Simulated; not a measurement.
Relaxation path of [C2H7OSi]+ (multiplicity 1). Level of theory: PBE0/def2-TZVP, unrestricted.

```xyz
11

C      1.7372    -0.4964     0.0894
Si     0.0564     0.2969    -0.0974
C     -1.6421    -0.4371     0.1188
O      0.1625     1.8080    -0.4015
H      2.1400    -0.2138     1.0663
H      1.6841    -1.5681    -0.0171
H      2.4255    -0.1049    -0.6851
H     -2.3018    -0.2766    -0.7307
H     -2.1967    -0.0398     0.9759
H     -1.6285    -1.5501     0.2444
H     -0.4364     2.5820    -0.5630
```
Charge +1, spin multiplicity 1.

Energy above the end point at the optimiser's evaluations (trial steps that it rejected included):

(evaluation, kcal/mol): (1, 4.70); (3, 0.59); (4, 0.41); (6, 0.21); (7, 0.15); (9, 0.18); (10, 0.12); (12, 0.09); (13, 0.07); (15, 0.08); (16, 0.07); (18, 0.04); (19, 0.03); (21, 0.02); (22, 0.01); (24, 0.00); (25, 0.00); (27, 0.00); (28, 0.00); (30, 0.00)

Distances along the way (Å):

```json
[
 {"evaluation": "1", "C1–Si2": "1.87", "Si2–C3": "1.86", "Si2–O4": "1.55"},
 {"evaluation": "6", "C1–Si2": "1.81", "Si2–C3": "1.82", "Si2–O4": "1.58"},
 {"evaluation": "12", "C1–Si2": "1.81", "Si2–C3": "1.82", "Si2–O4": "1.58"},
 {"evaluation": "18", "C1–Si2": "1.81", "Si2–C3": "1.82", "Si2–O4": "1.58"},
 {"evaluation": "24", "C1–Si2": "1.81", "Si2–C3": "1.82", "Si2–O4": "1.58"},
 {"evaluation": "30", "C1–Si2": "1.81", "Si2–C3": "1.82", "Si2–O4": "1.58"}
]
```

Outcome: the intended bonds are there; not proven a minimum (small imaginary modes left: 22i cm⁻¹) (C1). No other multiplicity that converged ends lower. <S²> = 0.00.
